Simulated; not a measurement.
Problem. The mean radii <r> (bohr) of the occupied orbitals of an atom or ion are listed with their occupations. Method: scalar-relativistic Kohn-Sham, LB94 model potential, spin-polarised, spherical densities, finite nucleus; Fermi nuclear charge, rms radius of each element as measured or else 0.836 A^(1/3) + 0.57 fm; computed with a radial shooting solver on a logarithmic mesh with Libxc functionals.

orbital  occ.      <r>
1s down     1  0.01198
1s up       1  0.01198
2s down     1  0.05024
2s up       1  0.05024
2p down     3  0.04803
2p up       3  0.04803
3s up       1   0.1300
3s down     1   0.1300
3p up       3   0.1362
3p down     3   0.1361
3d up       5   0.1244
3d down     5   0.1244
4s up       1   0.2793
4s down     1   0.2794
4p up       3   0.3045
4p down     3   0.3046
4d up       5   0.3143
4d down     5   0.3145
4f up       7   0.3034
4f down     7   0.3036
5s up       1   0.5625
5s down     1   0.5616
5p up       3   0.6361
5p down     3   0.6344
5d up       5   0.7234
5d down     5   0.7204
6s up       1    1.134
6s down     1    1.137
5f up       5   0.8972
6p up       3    1.328
6p down     3    1.336

Name the element and its charge. Open shells, if any, are filled with parallel spins first.

Solution. Z = 100, fermium, charge +9: Fm9+ in [Rn] 5f5. The 1s radius gives Z: for a bare nucleus <r> = (2 gamma + 1)/(2Z) with gamma = sqrt(1 - (Z/c)^2), 0.01184 bohr for Z = 100, and screening makes it slightly larger (0.01198 here). The occupations add up to 91, and the charge is Z minus that.

The run behind this took 0.32 s of wall time on one thread (processor not recorded).
